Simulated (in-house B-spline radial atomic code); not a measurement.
# Rf4+: [Rn] 5f14

All numbers are computed (Dirac-Hartree-Fock, average of configuration; Fermi nucleus of rms radius 5.95324 fm) with a B-spline radial code for spherical atoms, not measured.

Screening seen three ways: the hydrogenic charge with the same mean radius, Z_r = [3n² - l(l+1)]/(2<r>), the one with the same energy, Z_e = n√(-2ε), and Slater's rules. Values are occupation-weighted means over j. An effective charge above Z reflects the relativistic contraction of the inner shells.

| shell | electrons | ε (eV) | <r> (bohr) | Z_r | Z_e | Slater |
| --- | --- | --- | --- | --- | --- | --- |
| 1s | 2 | -158110 | 0.01124 | 133.40 | 107.80 | 103.70 |
| 2s | 2 | -31266 | 0.04624 | 129.76 | 95.87 | 99.85 |
| 2p | 6 | -25475 | 0.04466 | 111.95 | 86.54 | 99.85 |
| 3s | 2 | -8317.6 | 0.1213 | 111.28 | 74.18 | 92.75 |
| 3p | 6 | -6709.1 | 0.1273 | 98.20 | 66.62 | 92.75 |
| 3d | 10 | -5240.1 | 0.1188 | 88.37 | 58.88 | 82.85 |
| 4s | 2 | -2346.4 | 0.2612 | 91.90 | 52.53 | 76.25 |
| 4p | 6 | -1808.7 | 0.2837 | 81.07 | 46.12 | 76.25 |
| 4d | 10 | -1259.8 | 0.2963 | 70.88 | 38.49 | 64.85 |
| 4f | 14 | -767.9 | 0.2849 | 63.18 | 30.05 | 53.45 |
| 5s | 2 | -604.14 | 0.5299 | 70.77 | 33.32 | 46.35 |
| 5p | 6 | -425.55 | 0.5973 | 61.10 | 27.96 | 46.35 |
| 5d | 10 | -233.32 | 0.6936 | 49.74 | 20.71 | 32.85 |
| 6s | 2 | -129.14 | 1.153 | 46.83 | 18.49 | 14.35 |
| 6p | 6 | -81.419 | 1.409 | 37.62 | 14.68 | 14.35 |
| 5f | 14 | -65.799 | 0.9242 | 34.08 | 11.00 | 21.45 |

The least bound orbital is 5f7/2 at -64.42 eV, while the most diffuse is 6p3/2 (<r> = 1.488 bohr against 0.9356 bohr): energy order and size order differ.

Spin-orbit splittings of the orbital energies (j = l + 1/2 above j = l - 1/2 when positive): 2p 7198 eV, 3p 1725 eV, 3d 318.3 eV, 4p 481.4 eV, 4d 83.74 eV, 4f 23.52 eV, 5p 127.5 eV, 5d 19.2 eV, 6p 23.39 eV, 5f 3.209 eV.

For the 1s electron the small component carries 17.1 % of the norm, the zero-frequency Breit interaction raises the level by 793.9 eV, self-energy by 590.1 eV, and vacuum polarisation lowers it by 179.7 eV.

The density falls to 0.001 bohr⁻³ at 3.047 bohr; Σ<r²> = 42.493 bohr² gives, by the non-relativistic formula and without the paramagnetism of open shells, a Langevin diamagnetic susceptibility of -33.65×10⁻⁶ cm³/mol.

Run time: a run of the calculation behind this needed 1.9 s (wall time) on one thread (processor not recorded).
